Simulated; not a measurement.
Reactions of C3H8O3Si (`CO[SiH2]OC(C)=O`).

Isolated molecules relaxed with PBE0-D4/def2-TZVP; ΔE leaves out vibrations. CCSD(T)/CBS is the MP2 limit (def2-TZVPP, def2-QZVPP) plus CCSD(T) − MP2 in def2-TZVPP, frozen cores. This one scheme is used for every species. DFT in def2-TZVPP. B3LYP here is the variant with VWN-RPA as its local correlation; programs differ in this. One conformer a species, not always the lowest.

```tsv
reaction	CCSD(T)/CBS(def2) (kJ/mol)
`CO[SiH2]OC(C)=O` + CH₄ → `C[SiH2]OC(C)=O` + CH₃OH	108
`CO[SiH2]OC(C)=O` → `CO[SiH2]C` + `O=C=O`	79
`CO[SiH2]OC(C)=O` + NH₃ → `CO[SiH2]N` + `CC(=O)O`	36
`CO[SiH2]OC(C)=O` → `CC(=O)O` + `CO[SiH]`	?
```

Fill in the missing values. (Estimate.)

The calculation gave: `CO[SiH2]OC(C)=O` → `CC(=O)O` + `CO[SiH]`: +279.7 kJ/mol.

Largest T1 diagnostic: 0.018, for `O=C=O`.

Wall times of runs on species here: PBE0-D4/def2-TZVP vibrational analysis (7 runs), 1.7 s to 1.8 min each. They ran on 2 to 4 threads of AMD EPYC 7R13 or Arm Neoverse V2 (where recorded). Some shared hosts; development build.
